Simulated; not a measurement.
Correlation energies from several functionals, in hartree. Species: Mn [Ar] 3d5 4s2; Rf2+ [Rn] 5f14 7s2; Bi4+ [Xe] 4f14 5d10 6s1; Hg [Hg]. All-electron calculation, non-relativistic Kohn-Sham, r2SCAN, spin-polarised, spherical densities, point nucleus; meta-GGA in the generalised Kohn-Sham scheme. Program: a radial shooting solver on a logarithmic mesh with Libxc functionals. Every spin shell is full or empty, so the densities are truly spherical. Functionals are evaluated on that one density, not self-consistently.

| functional | Mn | Rf2+ | Bi4+ | Hg |
|---|---|---|---|---|
| PW92 | -2.0520 | -11.119 | -8.4693 | -8.3229 |
| Chachiyo | -2.0116 | -11.010 | -8.3802 | -8.2312 |
| PBE | -1.0429 | -6.6952 | -4.9834 | -4.9051 |
| PBEsol | -1.2051 | -7.4496 | -5.5695 | -5.4895 |
| LYP | -1.0837 | -5.7068 | -4.3756 | -4.3445 |
| P86 | -1.1918 | -7.4956 | -5.5911 | -5.5126 |
| SCAN | -1.0570 | -6.7647 | -4.9907 | -4.9423 |
| r2SCAN | -1.0645 | -6.7666 | -5.0049 | -4.9575 |
| B95 | -1.2334 | -8.3973 | -6.2132 | -6.0738 |

Run times: 4 timed runs behind this needed 0.17 to 0.32 s of wall time each, on one thread of Arm Neoverse V2. The hosts were shared, so the times are rough.
